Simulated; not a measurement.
Reaction (ligand exchange at the Al–C bond): `C=[C]([AlH2])[SiH2]O` + `NCS` → `[AlH2][NH]CS` + `C=C[SiH2]O`

Calculated with an electronic-structure code (gas phase, PBE0-D4/def2-TZVP geometries, no zero-point term in ΔE). CCSD(T)/CBS is the MP2 limit (def2-TZVPP, def2-QZVPP) plus CCSD(T) − MP2 in def2-TZVPP, frozen cores. Functionals use def2-TZVPP. Each species was taken in one conformer, which may not be the lowest.

`C=[C]([AlH2])[SiH2]O`:

```xyz
12

C     1.340    0.472   -1.120
C     0.258    0.317   -0.342
Al   -1.357    1.270   -0.867
Si    0.346   -0.793    1.132
O    -0.913   -1.854    0.980
H     2.290   -0.028   -0.922
H     1.339    1.108   -2.006
H    -2.625    1.358    0.080
H    -1.326    1.999   -2.279
H     1.658   -1.503    1.174
H     0.194   -0.027    2.404
H    -1.203   -2.319    1.765
```

`NCS`:

Z-matrix (Å, degrees):
```
C
S 1 1.811
N 1 1.444 2 112.7
H 1 1.097 2 107.3 3 -128.3
H 1 1.092 2 104.7 3 117.9
H 2 1.342 1 96.7 3 83.9
H 3 1.012 1 111.0 2 -65.0
H 3 1.014 1 110.4 2 175.5
```

`[AlH2][NH]CS`:

Cartesian coordinates in Å:
```
Al -1.896 0.259 -0.272
N -0.265 -0.446 -0.314
C 0.806 -0.209 0.600
S 2.074 1.007 0.063
H -2.254 1.147 0.988
H -2.872 -0.094 -1.465
H 0.025 -1.001 -1.105
H 1.333 -1.127 0.868
H 0.420 0.226 1.524
H 2.629 0.239 -0.888
```

`C=C[SiH2]O`:

Z-matrix (Å, degrees):
```
Si
C 1 1.857
O 1 1.649 2 111.4
H 1 1.491 2 108.7 3 122.7
H 1 1.484 2 111.0 3 -117.5
C 2 1.330 1 122.9 3 6.6
H 2 1.090 1 118.9 3 -173.1
H 3 0.958 1 117.3 2 72.7
H 6 1.087 2 121.4 1 0.7
H 6 1.086 2 122.4 1 -179.7
```

```
             level  ΔE (kJ/mol)  difference from CCSD(T)/CBS
         r2SCAN-D4        -95.1                         -4.4
            B97M-V        -92.2                         -1.5
           ωB97X-V        -90.3                          0.4
            B2PLYP        -95.6                         -4.9
               PBE        -90.9                         -0.2
            revPBE        -89.4                          1.3
              BLYP        -98.7                         -8.0
           r2SCAN0        -92.7                         -2.0
             BHLYP        -95.4                         -4.7
         CAM-B3LYP        -97.6                         -6.9
RPA@PBE/def2-TZVPP        -89.3                          1.4
     CCSD/def2-SVP        -98.3                         -7.6
    MP2/def2-TZVPP        -92.1                         -1.4
     HF/def2-QZVPP        -92.3                         -1.6
      HF/CBS(def2)        -92.3                         -1.6
    CCSD/CBS(def2)        -91.0                         -0.3
       CCSD(T)/CBS        -90.7                            0
```

Largest T1 diagnostic among the species: 0.012.

Leaving LDA and LC-ωPBE aside and taking each functional with its dispersion term where it has one, the values, not all of them listed here, spread over 9.3 kJ/mol, from BLYP-D4 to HSE06-D4. LDA lies −4.3 kJ/mol from PBE without D4. From BLYP to BHLYP (50 % exact exchange), in def2-TZVPP and without D4, ΔE moves by +3.3 kJ/mol.

CCSD(T)/CBS has its own doubt, a few kJ/mol and more with outer-core shells, so smaller differences from it don't rank the levels.

Wall-clock times of runs on species here (8 to 12 atoms): BLYP-D4/def2-TZVPP single point (4 runs), 1.4 to 3.9 s each; PBE0-D4/def2-TZVPP single point (4 runs), 1.8 to 5.5 s each; r2SCAN-D4/def2-TZVPP single point (4 runs), 3.3 to 10 s each; B97M-V/def2-TZVPP single point (4 runs), 6 to 19 s each; PBE0-D4/def2-TZVP relaxation (4 runs), 16 s to 2.8 min each; PBE0-D4/def2-TZVP vibrational analysis (4 runs), 53 s to 4 min each. They ran on 2 to 4 threads of AMD EPYC 9R14 or Arm Neoverse V2 (where recorded). Some hosts were shared, and the program was a development build.
